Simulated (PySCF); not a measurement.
## Trend along the sixth-period p block: MB molecules

PBE0 with double-zeta basis sets in PySCF, for the lowest determinant that a PBE0 search found; no spin–orbit coupling. De refers to high-spin ground-configuration atoms. A positive dipole means M(−)B(+).

```
 M                       basis  state (unpaired electrons)  Re (Å)  ωe (cm⁻¹)  De (eV)  μ (D)
Tl  aug-cc-pVDZ-PP/aug-cc-pVDZ          triplet (σ ↑, π ↑)   2.488        346     1.67  -2.35
Pb                    def2-SVP         quartet (σ ↑, π ↑↑)   2.254        519     2.59  -1.91
Bi                    def2-SVP          triplet (σ ↑, π ↑)   2.139        635     2.16  -1.26
At                    def2-SVP      singlet (closed shell)   2.232        549     3.44  -1.51
```

The shortest bond is that of BiB (2.139 Å), the longest that of TlB (2.488 Å). BAt is bound most strongly (3.44 eV) and TlB least (1.67 eV).

The rows differ in basis set, which adds steps of its own.

The state changes along the series, so neighbouring rows are not always alike in their bonding.

Spin–orbit coupling is left out, which matters for elements this heavy, above all for dissociation energies. States were picked by a PBE0 search and need not be the measured ground states.
